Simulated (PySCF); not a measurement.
Isomers of CH4B2O. Gas-phase values, no solvent. One relaxed conformer stands for each flexible species; it need not be the lowest. Strings in code marks are SMILES. Quantity: electronic energy of isomers of CH4B2O relative to `BCB=O` (H–B–C–B torsion 89°, B–C–B–O torsion 0°). Level 1: PBE-D3(BJ)/def2-TZVP // B3LYP-D3(BJ)/def2-TZVP (PySCF). Level 2: B3LYP-D3(BJ)/def2-TZVP (PySCF). B3LYP has the VWN-RPA correlation part, as in Gaussian.

```tsv
case	level 1 (kcal/mol)	level 2 (kcal/mol)
`CBB=O` (C–B–B–O torsion 13°)	2.5	3.4
`BOB=C` (H–B–O–B torsion 10°, B–O–B–C torsion 157°)	17.8	16.6
`C=BBO` (C–B–B–O torsion 180°, B–B–O–H torsion 0°)	36.9	38.7
`B1BOC1`	52.4	withheld
`[H]/B=C/OB` (B–C–O–B torsion 0°, C–O–B–H torsion -180°)	69.4	68.9
`BBC=O` (H–B–B–C torsion 95°, B–B–C–O torsion 87°)	73.8	75.9
`OC1BB1` (H–O–C–B torsion 0°)	81.0	90.5
```

Task: Fit level 2 = a + b·x to the 6 complete rows by least squares, with x = level 1 in kcal/mol. Give a, b and the rms residual, and predict the withheld value.

Result: Means of the 6 rows: x̄ = 46.9, ȳ = 49 kcal/mol. Σ(x − x̄)² = 5310.8 and Σ(x − x̄)(y − ȳ) = 5657, so b = 1.065 and a = ȳ − b·x̄ = -0.95 kcal/mol. The rms residual is 2.93 kcal/mol. At x = 52.4 the line gives 54.9 kcal/mol. The run for `B1BOC1` gave 55.7 kcal/mol, so the line is off by 0.8 kcal/mol, within twice the rms residual.

Codes: PySCF.
